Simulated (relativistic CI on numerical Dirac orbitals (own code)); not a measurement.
Bh³⁹⁺: computed level list

These numbers are calculated, not measured: Dirac-Coulomb-Breit CI, orbitals from a KLI potential per configuration, QED by a radiative potential, unscaled Slater integrals (own radial code, finite nucleus).

Configuration list (outside the closed core [Kr] 4d10): 4f¹⁴5s²5p⁶, 4f¹⁴5s²5p⁵5d, 4f¹⁴5s²5p⁵5f, 4f¹⁴5s5p⁶5d, 4f¹⁴5s²5p⁵5g, 4f¹⁴5s5p⁶5f, 4f¹⁴5s²5p⁵6s, 4f¹⁴5s5p⁶5g, 4f¹⁴5s²5p⁵6p, 4f¹⁴5s²5p⁵6d, 4f¹⁴5s5p⁶6s, 4f¹³5s²5p⁶5d, 4f¹⁴5s²5p⁵6f, 4f¹⁴5s5p⁶6p, 4f¹⁴5p⁶5d5f, 4f¹⁴5p⁶5d², 4f¹⁴5p⁵5d³, 4f¹⁴5p⁵5d²5f, 4f¹⁴5p⁵5d²5g, 4f¹⁴5p⁵5d²6s, 4f¹⁴5p⁶5f², 4f¹⁴5p⁵5d5f², 4f¹⁴5p⁵5f³, 4f¹⁴5p⁵5f²5g, 4f¹⁴5p⁵5f²6s, 4f¹⁴5p⁶5g², 4f¹⁴5p⁵5d5g², 4f¹⁴5p⁵5f5g², 4f¹⁴5p⁵5g³, 4f¹⁴5p⁵5g²6s. Double excitations out of closed p, d and f shells are left out; levels of such configurations are missing from the list, as are those of other unlisted configurations, and high levels can miss mixing partners. These lack a partner that the ground configuration has and come out too high: 4f¹⁴5s²5p⁵6p, 4f¹⁴5s²5p⁵6d, 4f¹³5s²5p⁶5d, 4f¹⁴5s²5p⁵6f.

```
No.  Configuration  Term  J  E (10³ cm⁻¹)    %  Next component (%)        jj configuration (%)
  1     4f¹⁴5s²5p⁶    ¹S  0           0.0  100                                    closed (100)
  2   4f¹⁴5s²5p⁵5d   ³P°  0        1166.8  100                             5p3/2^3 5d3/2 (100)
  3   4f¹⁴5s²5p⁵5d   ³P°  1        1203.9   68              31 ³D°          5p3/2^3 5d3/2 (96)
  4   4f¹⁴5s²5p⁵5d   ³F°  3        1218.2   55              37 ¹F°         5p3/2^3 5d3/2 (100)
  5   4f¹⁴5s²5p⁵5d   ³D°  2        1227.1   54              19 ³F°         5p3/2^3 5d3/2 (100)
  6   4f¹⁴5s²5p⁵5d   ³F°  4        1449.9  100                             5p3/2^3 5d5/2 (100)
  7   4f¹⁴5s²5p⁵5d   ¹D°  2        1467.1   47              42 ³P°         5p3/2^3 5d5/2 (100)
  8   4f¹⁴5s²5p⁵5d   ³D°  3        1502.3   70              29 ¹F°         5p3/2^3 5d5/2 (100)
  9   4f¹⁴5s²5p⁵5d   ¹P°  1        1626.6   56              25 ³D°          5p3/2^3 5d5/2 (95)
 10   4f¹⁴5s²5p⁵5d   ³F°  2        2726.8   73              21 ¹D°   5p1/2 5p3/2^4 5d3/2 (100)
 11   4f¹⁴5s²5p⁵5d   ³D°  1        2845.4   44              43 ¹P°    5p1/2 5p3/2^4 5d3/2 (99)
 12   4f¹⁴5s²5p⁵5f    ³D  1        2989.9   98    2 4f¹⁴5s5p⁶5d ³D          5p3/2^3 5f5/2 (98)
 13   4f¹⁴5s²5p⁵5d   ³P°  2        2990.0   46              37 ³D°   5p1/2 5p3/2^4 5d5/2 (100)
 14   4f¹⁴5s²5p⁵5d   ³F°  3        3004.4   43              34 ¹F°   5p1/2 5p3/2^4 5d5/2 (100)
 15   4f¹⁴5s²5p⁵5f    ³D  2        3027.0   67               32 ³F          5p3/2^3 5f5/2 (85)
 16   4f¹⁴5s²5p⁵5f    ³G  4        3038.7   56               39 ¹G         5p3/2^3 5f5/2 (100)
 17   4f¹⁴5s²5p⁵5f    ³F  3        3056.4   54               22 ³G          5p3/2^3 5f5/2 (98)
 18   4f¹⁴5s²5p⁵5f    ³G  5        3088.6  100                             5p3/2^3 5f7/2 (100)
 19   4f¹⁴5s²5p⁵5f    ¹F  3        3105.8   49               39 ³D          5p3/2^3 5f7/2 (98)
 20   4f¹⁴5s²5p⁵5f    ³F  4        3133.4   69               27 ¹G         5p3/2^3 5f7/2 (100)
 21   4f¹⁴5s²5p⁵5f    ¹D  2        3158.0   64               24 ³F          5p3/2^3 5f7/2 (85)
 22   4f¹⁴5s²5p⁵6s   ³P°  2        3613.2  100                                5p3/2^3 6s (100)
 23   4f¹⁴5s²5p⁵6s   ¹P°  1        3629.9   66              34 ³P°            5p3/2^3 6s (100)
 24    4f¹⁴5s5p⁶5d    ³D  1        3642.5   98   2 4f¹⁴5s²5p⁵5f ³D               5s 5d3/2 (98)
 25    4f¹⁴5s5p⁶5d    ³D  2        3657.6   68               30 ¹D               5s 5d3/2 (97)
 26    4f¹⁴5s5p⁶5d    ³D  3        3883.6   98   1 4f¹⁴5s²5p⁵5f ³F               5s 5d5/2 (98)
 27    4f¹⁴5s5p⁶5d    ¹D  2        3932.1   70               29 ³D               5s 5d5/2 (98)
 28   4f¹⁴5s²5p⁵6p    ³P  1        4020.9   49               32 ³S         5p3/2^3 6p1/2 (100)
 29   4f¹⁴5s²5p⁵6p    ³D  2        4028.5   50               34 ¹D         5p3/2^3 6p1/2 (100)
 30   4f¹⁴5s²5p⁵5g   ³F°  2        4555.8   99   1 4f¹⁴5s5p⁶5f ³F°          5p3/2^3 5g7/2 (99)
 31   4f¹⁴5s²5p⁵5f    ³G  3        4560.1   73               19 ¹F   5p1/2 5p3/2^4 5f5/2 (100)
 32   4f¹⁴5s²5p⁵5g   ³F°  3        4577.6   76              17 ³G°          5p3/2^3 5g7/2 (52)
 33   4f¹⁴5s²5p⁵5g   ³H°  6        4584.3  100                             5p3/2^3 5g9/2 (100)
 34   4f¹⁴5s²5p⁵5g   ³H°  5        4587.3   56              41 ¹H°         5p3/2^3 5g7/2 (100)
 35   4f¹⁴5s²5p⁵5g   ³G°  4        4604.6   45              42 ³F°          5p3/2^3 5g9/2 (81)
 36   4f¹⁴5s²5p⁵5f    ³F  2        4605.4   44               35 ¹D    5p1/2 5p3/2^4 5f5/2 (99)
 37   4f¹⁴5s²5p⁵5g   ¹G°  4        4613.8   53              27 ³H°          5p3/2^3 5g7/2 (81)
 38   4f¹⁴5s²5p⁵5g   ³G°  5        4626.7   69              25 ¹H°         5p3/2^3 5g9/2 (100)
 39   4f¹⁴5s²5p⁵5g   ¹F°  3        4630.6   59              40 ³G°          5p3/2^3 5g9/2 (52)
 40   4f¹⁴5s²5p⁵5f    ³D  3        4638.0   53               30 ³F    5p1/2 5p3/2^4 5f7/2 (99)
 41   4f¹⁴5s²5p⁵5f    ³G  4        4639.3   40               34 ¹G   5p1/2 5p3/2^4 5f7/2 (100)
 42   4f¹⁴5s²5p⁵6p    ¹P  1        4700.9   55               36 ³S         5p3/2^3 6p3/2 (100)
 43   4f¹⁴5s²5p⁵6p    ³D  3        4702.2  100                             5p3/2^3 6p3/2 (100)
 44   4f¹⁴5s²5p⁵6p    ³P  2        4723.9   67               33 ¹D         5p3/2^3 6p3/2 (100)
 45   4f¹⁴5s²5p⁵6p    ¹S  0        4765.9   63               37 ³P         5p3/2^3 6p3/2 (100)
 46   4f¹⁴5s²5p⁵6s   ³P°  0        5141.7   97  2 4f¹⁴5s²5p⁵6d ³P°       5p1/2 5p3/2^4 6s (97)
 47   4f¹⁴5s²5p⁵6s   ³P°  1        5151.9   65              34 ¹P°       5p1/2 5p3/2^4 6s (99)
 48   4f¹⁴5s²5p⁵6d   ³P°  0        5318.9   97  2 4f¹⁴5s²5p⁵6s ³P°          5p3/2^3 6d3/2 (97)
 49   4f¹⁴5s²5p⁵6d   ³P°  1        5333.7   61              34 ³D°          5p3/2^3 6d3/2 (98)
 50   4f¹⁴5s²5p⁵6d   ³F°  3        5336.8   53              41 ¹F°         5p3/2^3 6d3/2 (100)
 51   4f¹⁴5s²5p⁵6d   ³D°  2        5348.7   54              18 ³F°         5p3/2^3 6d3/2 (100)
 52   4f¹⁴5s²5p⁵6d   ³F°  4        5455.7   98   2 4f¹⁴5s5p⁶5f ³F°          5p3/2^3 6d5/2 (98)
 53   4f¹⁴5s²5p⁵6d   ¹D°  2        5463.3   42              36 ³P°          5p3/2^3 6d5/2 (87)
 54    4f¹⁴5s5p⁶5f   ³F°  2        5469.4   86  7 4f¹⁴5s²5p⁵6d ¹D°               5s 5f5/2 (86)
 55   4f¹⁴5s²5p⁵6d   ¹P°  1        5469.9   63              22 ³P°          5p3/2^3 6d5/2 (99)
 56    4f¹⁴5s5p⁶5f   ³F°  3        5471.2   69              23 ¹F°               5s 5f5/2 (88)
 57   4f¹⁴5s²5p⁵6d   ³D°  3        5477.6   67              23 ¹F°          5p3/2^3 6d5/2 (93)
 58    4f¹⁴5s5p⁶5f   ³F°  4        5524.5   96  2 4f¹⁴5s²5p⁵6d ³F°               5s 5f7/2 (96)
 59    4f¹⁴5s5p⁶5f   ¹F°  3        5555.3   75              24 ³F°               5s 5f7/2 (96)
 60   4f¹⁴5s²5p⁵6p    ³D  1        5556.0   73               23 ¹P   5p1/2 5p3/2^4 6p1/2 (100)
 61   4f¹⁴5s²5p⁵6p    ³P  0        5603.6   63               37 ¹S   5p1/2 5p3/2^4 6p1/2 (100)
 62   4f¹³5s²5p⁶5d   ³P°  2        5765.3   62              30 ³D°          4f7/2^7 5d3/2 (99)
 63   4f¹³5s²5p⁶5d   ³H°  5        5780.0   50              40 ¹H°         4f7/2^7 5d3/2 (100)
 64   4f¹³5s²5p⁶5d   ³F°  3        5795.8   43              39 ³D°         4f7/2^7 5d3/2 (100)
 65   4f¹³5s²5p⁶5d   ³G°  4        5803.9   45              25 ³F°         4f7/2^7 5d3/2 (100)
 66   4f¹³5s²5p⁶5d   ³H°  4        6002.1   84              10 ¹G°  4f5/2^5 4f7/2^8 5d3/2 (97)
 67   4f¹³5s²5p⁶5d   ³P°  1        6007.5   49              47 ³D°  4f5/2^5 4f7/2^8 5d3/2 (77)
 68   4f¹³5s²5p⁶5d   ³F°  2        6016.6   60              23 ¹D°  4f5/2^5 4f7/2^8 5d3/2 (98)
 69   4f¹³5s²5p⁶5d   ³H°  6        6034.0  100                             4f7/2^7 5d5/2 (100)
 70   4f¹³5s²5p⁶5d   ³G°  3        6035.0   72              17 ¹F°  4f5/2^5 4f7/2^8 5d3/2 (98)
```

Energies count from the lowest computed level; ° marks odd parity. Filled j subshells are mostly left out of the jj labels.

The mean weight of the leading LS term, summed over parents, in these 70 levels is 68 %, and that of the leading jj configuration (from the same eigenvectors) 96 %, so jj coupling describes them better and the LS labels are nominal.

At this charge energies of transitions that change n are usually good to better than 1 %, and those within a shell (Δn = 0) to a few per cent.

LS names give the leading component of a level, which can be under half, so a name can repeat, a term be missing and a line seem to break the LS rules.

Run time: the calculation behind this took 9.7 s of wall time on one thread of Intel Xeon Platinum 8488C (Sapphire Rapids). The host was shared, so the time is rough.
